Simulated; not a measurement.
HfCp2(OH)2 (C₁₀H₁₂HfO₂). The state is a triplet with charge 0. Geometry PBE-D4/def2-SVP, that of the neutral singlet.

Cartesian coordinates in Å:
```
Hf 0.341 0.321 0.238
C 0.151 -1.188 -1.822
C 1.541 -1.064 -1.551
C 1.918 0.293 -1.784
C 0.760 1.005 -2.206
C -0.339 0.097 -2.217
H -0.442 -2.108 -1.749
H 2.206 -1.859 -1.192
H 2.921 0.711 -1.635
H 0.709 2.069 -2.465
H -1.371 0.341 -2.498
C -1.125 0.472 2.336
C -0.617 -0.858 2.313
C -1.163 -1.521 1.176
C -2.032 -0.601 0.508
C -2.003 0.629 1.221
H -0.870 1.254 3.062
H 0.084 -1.299 3.032
H -0.965 -2.559 0.881
H -2.622 -0.812 -0.392
H -2.533 1.549 0.949
O 2.063 -0.102 1.168
H 2.167 0.033 2.125
O 0.282 2.310 0.465
H 0.936 2.887 0.037
```

In the def2 sets Hf takes a core potential; there is no spin–orbit coupling. At PBE0-D4/def2-SVP a singlet of charge 0 lies 4.84 eV below the triplet at the same geometry.

(1) Estimate the α-spin orbital energies around the gap (eV) with PBE-D4/def2-SVP, r2SCAN-D4/def2-SVP, PBE0-D4/def2-SVP.

Results:

(1) 
```tsv
orbital	PBE-D4/def2-SVP	r2SCAN-D4/def2-SVP	PBE0-D4/def2-SVP
HOMO−5	-6.78	-7.06	-8.14
HOMO−4	-6.71	-7.05	-8.04
HOMO−3	-5.95	-6.28	-7.16
HOMO−2	-5.89	-6.24	-7.12
HOMO−1	-5.80	-6.07	-7.02
HOMO	-1.11	-1.18	-1.74
LUMO	-0.86	-0.76	-0.04
LUMO+1	-0.39	-0.30	0.40
LUMO+2	-0.03	0.09	0.87
LUMO+3	0.09	0.73	0.95
LUMO+4	0.38	0.76	1.12
LUMO+5	0.41	0.97	1.15
β HOMO	-5.55	-5.76	-6.67
β LUMO	-5.35	-5.38	-5.00
```

Wall-clock times with 25 atoms in the input: PBE-D4/def2-SVP single point, 7 s; r2SCAN-D4/def2-SVP single point, 23 s; PBE0-D4/def2-SVP single point, 26 s. They ran on 4 threads of AMD EPYC 9R45. Launch command: `dft run in.yaml --threads 4 --pin off --events-out ev --progress --plain --max-ram 6963MiB`. This isn't a like-for-like benchmark. The hosts were shared with other jobs. The program was a development build.
